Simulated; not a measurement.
`[CH3][AlH][SnH2][SiH3]` + HCl → `[SiH3][SnH2][Cl]` + `[CH3][AlH2]`  (cleavage of the Sn–Al bond)

Isolated molecules relaxed with PBE0-D4/def2-TZVP; ΔE leaves out vibrations. CCSD(T)/CBS is the MP2 limit (def2-TZVPP, def2-QZVPP) plus CCSD(T) − MP2 in def2-TZVPP, frozen cores. This one scheme is used for every species. Functionals use def2-TZVPP. B3LYP here is the variant with VWN-RPA as its local correlation; programs differ in this. Elements past krypton have def2 core potentials. For Sn outer-core shells are correlated without core-valence functions, which leaves a few kJ/mol of doubt a bond. One conformer a species, not always the lowest.

Is it downhill or uphill in electronic energy at CCSD(T)/CBS, and by how much? (Estimate.)

The program gave: Downhill: ΔE = -9.4 kcal/mol.

What do these levels give: r2SCAN-D4, ωB97X-V, ωB97M-V, B2PLYP, PBE0, B3LYP, HF/def2-TZVPP, MP2/def2-TZVPP, SCS-MP2/def2-TZVPP, MP2/def2-QZVPP, MP2/CBS(def2), CCSD/CBS(def2)? (Best estimate.)

The calculation gave: r2SCAN-D4 -9.8, ωB97X-V -11.5, ωB97M-V -11.0, B2PLYP -11.0, PBE0 -8.6, B3LYP -11.6, HF/def2-TZVPP -16.1, MP2/def2-TZVPP -8.9, SCS-MP2/def2-TZVPP -10.5, MP2/def2-QZVPP -9.7, MP2/CBS(def2) -10.0, CCSD/CBS(def2) -10.0 kcal/mol.

Largest T1 diagnostic among the species: 0.013.

In def2-TZVPP, CCSD(T) changes the Hartree–Fock value by +7.8 kcal/mol (the triples alone add +0.6 kcal/mol) and MP2 changes it by +7.2 kcal/mol.

Wall-clock times of runs on species here (2 to 13 atoms): PBE0-D4/def2-TZVPP single point (4 runs), 0.2 to 5.5 s each on 2 to 4 threads; wB97X-V/def2-TZVPP single point (4 runs), 0.6 to 12 s each on 2 to 4 threads; MP2/def2-QZVPP single point (2 runs), 22 to 43 s each on 2 to 4 threads; CCSD(T)/def2-QZVPP single point (2 runs), 0.95 s to 6.2 min each on 2 threads. The processor was Arm Neoverse V1 (where recorded). Some hosts were shared, and the program was a development build.
